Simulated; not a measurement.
Geometry optimisation, RKS PBE/def2-SVP.

The input (input.yaml):

```yaml
crystal:
  periodic: [false, false, false]
  atoms:
    - { symbol: "N", position_ang: [1.8508, -1.8786, 1.1353] }
    - { symbol: C, position_ang: [0.9998, -1.1093, 0.708] }
    - { symbol: B, position_ang: [-0.0885, -0.1406, 0.1451] }
    - { symbol: "N", position_ang: [0.4216, 1.2696, -0.2778] }
    - { symbol: O, position_ang: [-1.45, -0.5713, 0.0546] }
    - { symbol: H, position_ang: [-0.2241, 1.9456, 0.2856] }
    - { symbol: H, position_ang: [0.084, 1.3693, -1.2679] }
    - { symbol: H, position_ang: [-1.5015, -0.9419, -0.8387] }
basis:
  gaussian: { orbitals: def2-SVP }
hamiltonian:
  xc: pbe
relax:
  f_tol: 0.015
  max_steps: 40
```

Launched with:

```bash
$ dft run input.yaml --threads 1 --pin off --max-ram 2048MiB --backend cpu --events-out ev --progress --plain --runs-dir out
```

Q: Where does it end, and by what steps?

A: The forces met the threshold. After 12 steps the energy has fallen by 1.944 eV; H6 moved furthest, 1.16 Å.

```json
{"step": "0", "energy less start (eV)": "0.0000", "largest force component (eV/Å)": "3.293", "accepted": "yes"}
{"step": "1", "energy less start (eV)": "-0.3372", "largest force component (eV/Å)": "1.125", "accepted": "yes"}
{"step": "2", "energy less start (eV)": "-0.3984", "largest force component (eV/Å)": "0.640", "accepted": "yes"}
{"step": "3", "energy less start (eV)": "-0.4974", "largest force component (eV/Å)": "1.147", "accepted": "yes"}
{"step": "4", "energy less start (eV)": "-0.6688", "largest force component (eV/Å)": "2.166", "accepted": "yes"}
{"step": "5", "energy less start (eV)": "-0.9805", "largest force component (eV/Å)": "2.168", "accepted": "yes"}
{"step": "6", "energy less start (eV)": "-1.3215", "largest force component (eV/Å)": "2.892", "accepted": "yes"}
{"step": "7", "energy less start (eV)": "-1.7169", "largest force component (eV/Å)": "0.997", "accepted": "yes"}
{"step": "8", "energy less start (eV)": "-1.8621", "largest force component (eV/Å)": "0.684", "accepted": "yes"}
{"step": "9", "energy less start (eV)": "-1.9140", "largest force component (eV/Å)": "1.036", "accepted": "yes"}
{"step": "10", "energy less start (eV)": "-1.9334", "largest force component (eV/Å)": "0.546", "accepted": "yes"}
{"step": "11", "energy less start (eV)": "-1.9411", "largest force component (eV/Å)": "0.273", "accepted": "yes"}
{"step": "12", "energy less start (eV)": "-1.9437", "largest force component (eV/Å)": "0.015", "accepted": "yes"}
```

```xyz
8
Properties=species:S:1:pos:R:3
N 1.558 -1.676 1.326
C 0.832 -0.981 0.720
B -0.164 -0.088 -0.098
N 0.101 1.285 -0.233
O -1.281 -0.642 -0.677
H 0.914 1.739 0.177
H -0.518 1.904 -0.756
H -1.351 -1.598 -0.514
```

Whether the end is a true minimum wasn't checked by a vibrational analysis.

The run took 23 s on 1 thread of Intel(R) Xeon(R) Platinum 8488C (Sapphire Rapids) (shared host), peak memory 0.17 GiB.
